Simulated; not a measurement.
Computed with an electronic-structure code on PBE0-D4/def2-TZVP structures; ΔE is electronic, products minus reactants. CBS: MP2 limit from def2 TZ/QZ plus the TZ coupled-cluster correction, frozen cores. DFT in def2-TZVPP. For Br outer-core shells are correlated without core-valence functions, which leaves a few kJ/mol of doubt a bond. Scalar relativity is left out up to krypton. One conformer a species, not always the lowest. Close contacts that the SMILES don't draw, and that count in the energies: F···Al 2.06 Å in `[CH3][AlH][SiH2]CF`; Br···Al 2.67 Å in `[CH3][AlH][SiH2]Br`.

Consider the redistribution: `[CH3][AlH][SiH2]CF` + `C[SiH2]Br` → `[CH3][AlH][SiH2]Br` + `C[SiH2]CF`.

`[CH3][AlH][SiH2]CF`:

```xyz
13

C     2.181    0.694   -0.427
Al    0.865   -0.204    0.705
Si   -1.468    0.584    0.754
C    -1.617   -0.867   -0.507
F    -0.226   -1.362   -0.606
H     2.910   -0.016   -0.830
H     1.725    1.224   -1.267
H     2.744    1.432    0.155
H     1.298   -1.265    1.809
H    -2.420    0.309    1.867
H    -1.934    1.821    0.066
H    -2.183   -1.739   -0.185
H    -1.876   -0.610   -1.533
```

`C[SiH2]Br`:

```xyz
8

C    -0.795    0.484    0.421
Si    0.721   -0.405   -0.184
Br    0.583   -0.708   -2.387
H    -0.731    0.634    1.503
H    -1.694   -0.096    0.204
H    -0.888    1.460   -0.059
H     0.851   -1.748    0.431
H     1.954    0.379    0.070
```

`[CH3][AlH][SiH2]Br`:

```xyz
10

C     1.774    0.444    0.267
Al   -0.057    0.123    0.854
Si   -1.574   -1.009   -0.646
Br   -1.703    1.346   -0.848
H     1.877    0.368   -0.818
H     2.452   -0.288    0.717
H     2.117    1.437    0.572
H    -0.637    0.435    2.295
H    -1.268   -1.450   -2.035
H    -2.979   -1.406   -0.358
```

`C[SiH2]CF`:

```xyz
11

C    -1.100   -1.009   -0.523
Si    0.211   -0.362    0.636
C     0.949    1.253   -0.030
F    -0.059    2.197   -0.224
H    -1.564   -1.914   -0.124
H    -0.676   -1.247   -1.501
H    -1.882   -0.259   -0.663
H    -0.357   -0.107    1.987
H     1.342   -1.324    0.771
H     1.452    1.095   -0.991
H     1.684    1.678    0.662
```

Task: Is it downhill or uphill in electronic energy at CCSD(T)/CBS, and by how much? (Best estimate.)

Result: the program gave: Uphill: ΔE = +5.2 kcal/mol.

Task: What do these levels give: PBE, MP2/def2-TZVPP, CCSD/def2-TZVPP, CCSD(T)/def2-TZVPP, HF/def2-QZVPP, MP2/CBS(def2)? (An estimate is asked.)

Result: The calculation gave: PBE 2.9, MP2/def2-TZVPP 4.9, CCSD/def2-TZVPP 5.1, CCSD(T)/def2-TZVPP 5.1, HF/def2-QZVPP 5.9, MP2/CBS(def2) 5.0 kcal/mol.

Largest T1 diagnostic among the species: 0.012.

Wall times of runs on species here (8 to 13 atoms): PBE0-D4/def2-TZVPP single point (4 runs), 1.2 to 6 s each; MP2/def2-QZVPP single point (4 runs), 8 to 38 s each; PBE0-D4/def2-TZVP relaxation (4 runs), 7.5 to 56 s each; PBE0-D4/def2-TZVP vibrational analysis (3 runs), 42 s to 3.6 min each; CCSD(T)/def2-TZVPP single point (4 runs), 24 s to 8.8 min each. They ran on 2 to 4 threads of Arm Neoverse N1 or Arm Neoverse V1 (where recorded). Some hosts were shared, and the program was a development build.
